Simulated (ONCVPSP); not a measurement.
## PBE ONCV dataset for molybdenum, scalar-relativistic all-electron reference.

molybdenum (Mo), optimised norm-conserving Vanderbilt (ONCV), made with ONCVPSP 4.0.1 (PBE, scalar-relativistic). Core [Kr], reference 4d5 5s1. Waves: 5s: rc 2.80 bohr, ncon 3, nbas 8, qcut 2.1 1/bohr, 2 projectors, debl 2.3 Ha; p scattering state at 0.29 Ha: rc 2.40 bohr, ncon 4, nbas 8, qcut 3.5 1/bohr, 2 projectors, debl 1.9 Ha; 4d: rc 2.15 bohr, ncon 4, nbas 9, qcut 8.7 1/bohr, 2 projectors, debl 2.4 Ha. Local part: polynomial inside 1.50 bohr (lpopt 1, dvloc0 -1 Ha). Core correction: none.

All-electron outer shells of the reference configuration (PBE, scalar-relativistic, ld1.x):

| shell | level (eV) | outermost node (bohr) | outermost maximum (bohr) |
| --- | --- | --- | --- |
| 4p | -38.49 | 0.52 | 1.08 |
| 5s | -4.09 | 1.34 | 2.93 |
| 4d | -3.75 | 0.53 | 1.38 |

Results:

```json
{"Cutoffs needed": "19 Ha and 24 Ha (the cutoffs (Ha) at which the residual kinetic energy of the hardest occupied pseudo-wave falls to 1 and 0.1 mHa per electron)", "Ghost test": "ghosts flagged at negative energy: p at -462.2 eV (a further GHOST(-) flag falls on a real empty level of the atom); GHOST(+) flagged for s at 1.48 eV; a true bound ghost makes a file unfit for plane-wave use", "Configuration tests": "2 of 4 tests not solved or not reliable"}
```

Generation and tests took about 2.8 s on one core of a shared server CPU.
